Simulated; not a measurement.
Values are calculated unless marked as measured or tabulated.
Spin polarisation of the 5f9 shell in the californium ion Cf3+. Start: [Rn] 5f(up 4.5, down 4.5); electrons of 5f are moved from spin down to spin up, other shells keep equal spins. Code: a radial shooting solver on a logarithmic mesh with Libxc functionals. Model: scalar-relativistic Kohn-Sham, r2SCAN, spin-polarised, spherical densities, finite nucleus; meta-GGA in the generalised Kohn-Sham scheme; Fermi nuclear charge, rms radius of each element as measured or else 0.836 A^(1/3) + 0.57 fm. Estimate the energy gained and the exchange splitting at a moment of 5 Bohr magnetons.

Answer. At moment 5 the spin-polarisation energy is -5.105 eV and the 5f exchange splitting 4.099 eV, that is 0.820 eV per Bohr magneton; E = -I m^2/4 would give I = 0.817 eV.

Timing: two timed runs behind this took 0.24 s of wall time each, on one thread (processor not recorded).
